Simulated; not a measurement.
`C[O][In]([F])[SH]` + H₂S → `C[O][In]([SH])[SH]` + H–F  (ligand exchange at the In–F bond)

Gas-phase electronic energies from the program, PBE0-D4/def2-TZVP geometries. CCSD(T)/CBS is the MP2 limit (def2-TZVPP, def2-QZVPP) plus CCSD(T) − MP2 in def2-TZVPP, frozen cores. This one scheme is used for every species. Functionals use def2-TZVPP. B3LYP here is the variant with VWN-RPA as its local correlation; programs differ in this. Elements past krypton have def2 core potentials. For In outer-core shells are correlated without core-valence functions, which leaves a few kJ/mol of doubt a bond. One conformer a species, not always the lowest.

CCSD(T)/CBS gives -38.1 kJ/mol.

(1) Another level gave -38.7 kJ/mol. Which?
A. MP2/def2-TZVPP
B. r2SCAN-D4/def2-TZVPP
C. r2SCAN0-D4/def2-TZVPP
D. B3LYP/def2-TZVPP

Largest T1 diagnostic among the species: 0.016.

Results:

(1) C. r2SCAN0-D4 -38.7, r2SCAN-D4 -31.0, B3LYP -22.2, MP2/def2-TZVPP -45.5 kJ/mol.

At CCSD(T), def2-SVP lies +16.1 kJ/mol from the extrapolated value and def2-TZVPP +0.3 kJ/mol. In def2-TZVPP, CCSD(T) changes the Hartree–Fock value by −14.4 kJ/mol (the triples alone add −2.0 kJ/mol) and MP2 changes it by −22.1 kJ/mol.

CCSD(T)/CBS has its own doubt, a few kJ/mol and more with outer-core shells, so smaller differences from it don't rank the levels.

Wall times of runs on species here (2 to 10 atoms): PBE0-D4/def2-TZVPP single point (4 runs), 0.15 to 4.5 s each; CCSD(T)/def2-TZVPP single point (4 runs), 0.25 s to 6.3 min each. They ran on 2 to 4 threads of Arm Neoverse V1 or Intel Xeon at 2.8 GHz (where recorded). Some hosts were shared with other jobs. The program was a development build.
